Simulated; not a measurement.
Values are calculated unless marked as measured or tabulated.
Exchange energies: the exact (Fock) value of the Kohn-Sham orbitals and density-functional approximations, as 100 (|E| - |E exact|)/|E exact|, negative where the magnitude is too small. Species: Rn [Rn]; Xe [Xe]; No+ [Rn] 5f14 7s1; F2+ [He] 2s2 2p3; Fr [Rn] 7s1. Level of theory: non-relativistic Kohn-Sham, LDA (Slater exchange, Perdew-Wang correlation), spin-polarised, spherical densities, point nucleus (a radial shooting solver on a logarithmic mesh with Libxc functionals). Every spin shell is full or empty, so the densities are truly spherical. Functionals are evaluated on that one density, not self-consistently.

functional,Rn,Xe,No+,F2+,Fr
exact (hartree),-387.267,-178.945,-511.515,-9.15470,-394.238
LDA,-3.71,-4.71,-3.35,-10.23,-3.70
RPBE,-0.27,-0.26,-0.19,+0.17,-0.27
AM05,-3.53,-4.41,-3.20,-8.45,-3.52
SOGGA,-1.79,-2.23,-1.59,-4.47,-1.78
G96,+0.43,+0.35,+0.52,-0.08,+0.43
EV93,-0.58,-0.38,-0.53,+2.61,-0.58
APBE,+0.20,+0.28,+0.24,+0.49,+0.19
TPSS,-0.48,-0.33,-0.44,+0.29,-0.48
revTPSS,-0.93,-0.94,-0.84,-0.16,-0.93
r2SCAN,-0.22,-0.13,-0.21,-0.09,-0.23
MS2,-0.70,-0.62,-0.64,+0.27,-0.70
Tao-Mo,-0.87,-0.83,-0.78,+0.15,-0.87

Timing: 5 timed runs behind this needed 0.11 to 0.4 s of wall time each (median 0.31 s), on one thread (processor not recorded).
